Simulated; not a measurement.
A set of 12 reactions (hydrolysis), with CCSD(T)/CBS values in kJ/mol:

```
                                                               reaction      ΔE
                                      `BOC(B)O` + H₂O → `BOC(O)O` + BH₃     9.8
                                `C#CCCCCCCC` + H₂O → `CCCCCO` + `C#CCC`    50.4
                                `CCBN[SiH3]` + H₂O → `OBN[SiH3]` + `CC`  -124.2
   `[CH3][Al]([F])[CH2][SiH3]` + H₂O → `[OH][Al]([F])[CH2][SiH3]` + CH₄  -142.1
`C[O][Ge]([CH3])([NH2])[F]` + H₂O → `[CH3][Ge]([NH2])([OH])[F]` + CH₃OH     4.8
   `[CH3][Al]([F])[CH2][SiH3]` + H₂O → `[CH3][Al]([OH])[F]` + `C[SiH3]`  -126.7
                      `FC[SiH2]O[SiH3]` + H₂O → `OC[SiH2]O[SiH3]` + H–F    -4.6
                          `BO[Si](C)(O)O` + H₂O → `C[Si](O)(O)O` + `BO`    -4.1
   `[CH3][W](=[NH])(=[NH])[F]` + H₂O → `[NH]=[W](=[NH])([OH])[F]` + CH₄   -96.7
               `C#[C][GeH2][SbH2]` + H₂O → `C#[C][GeH2][OH]` + `[SbH3]`    36.6
                   `[BH2][SnH2][C]#C` + H₂O → `[BH2][SnH2][OH]` + `C#C`     6.8
                                  `FC[SiH2]S` + H₂O → `OC[SiH2]S` + H–F    -4.2
```

Program: an electronic-structure code. Geometries: PBE0-D4/def2-TZVP. ΔE: electronic, gas phase. CBS: MP2 limit from def2 TZ/QZ plus the TZ coupled-cluster correction, frozen cores. This one scheme is used for every species. Functionals use def2-TZVPP. B3LYP here is the variant with VWN-RPA as its local correlation; programs differ in this. Elements past krypton have def2 core potentials. For Ge, Sb, Sn, W outer-core shells are correlated without core-valence functions, which leaves a few kJ/mol of doubt a bond. Scalar relativity is left out up to krypton. One conformer a species, not always the lowest. Close contacts that the SMILES don't draw, and that count in the energies: B···O 1.72 Å in `BOC(B)O`.

(1) Give the mean, mean absolute and largest difference (level minus CCSD(T)/CBS, kJ/mol) for: PBE-D4, r2SCAN-D4, B3LYP-D4, ωB97X-V, B2PLYP, PBE0, B3LYP, HF/def2-TZVPP, CCSD/def2-TZVPP, HF/def2-QZVPP, MP2/def2-QZVPP, SCS-MP2/def2-QZVPP, HF/CBS(def2), CCSD/CBS(def2). (Best estimate.)

The largest T1 diagnostic in the set is 0.020, for `[NH]=[W](=[NH])([OH])[F]` (customary mark 0.02).

CCSD(T)/CBS is a level of theory with its own doubt, and the functionals carry their triple-zeta basis error, so these figures describe this set and don't rank the functionals.

Answers

(1) The calculation gave: 
```
             level   mean  mean absolute  largest
            PBE-D4   -0.1            6.1     11.9
         r2SCAN-D4   -4.8            7.0    -17.6
          B3LYP-D4   -4.8            6.8    -14.4
           ωB97X-V   -5.6            7.2    -14.1
            B2PLYP   -7.1            8.9    -14.5
              PBE0   -2.9            5.0    -14.6
             B3LYP   -8.7           12.1    -23.6
     HF/def2-TZVPP  -14.8           18.2    -50.8
   CCSD/def2-TZVPP   -4.1            5.1    -14.0
     HF/def2-QZVPP  -14.4           18.0    -49.7
    MP2/def2-QZVPP    0.1            3.1      6.0
SCS-MP2/def2-QZVPP   -3.3            3.4     -8.5
      HF/CBS(def2)  -14.4           18.0    -49.6
    CCSD/CBS(def2)   -1.4            1.8     -5.8
```

Wall times of runs on species here (2 to 25 atoms): PBE-D4/def2-TZVPP single point (34 runs), 0.2 to 8 s each on 2 to 4 threads, plus one NVIDIA H100 GPU for 4 of the runs; B3LYP-D4/def2-TZVPP single point (34 runs), 0.25 to 10 s each on 2 to 4 threads, plus one NVIDIA H100 GPU for 4 of the runs; wB97X-V/def2-TZVPP single point (34 runs), 0.4 to 17 s each on 2 to 4 threads, plus one NVIDIA H100 GPU for 4 of the runs; CCSD(T)/def2-QZVPP single point (9 runs), 0.75 s to 4.8 min each on 2 threads; PBE0-D4/def2-TZVP relaxation (34 runs), 0.76 s to 5.7 min each on 2 to 4 threads, plus one NVIDIA H100 GPU for 4 of the runs; PBE0-D4/def2-TZVP vibrational analysis (23 runs), 0.8 s to 2.7 min each on 2 to 4 threads. They ran on various AMD EPYC, Arm Neoverse and Intel Xeon processors (where recorded). Some hosts and some GPUs were shared with other jobs. The program was a development build.
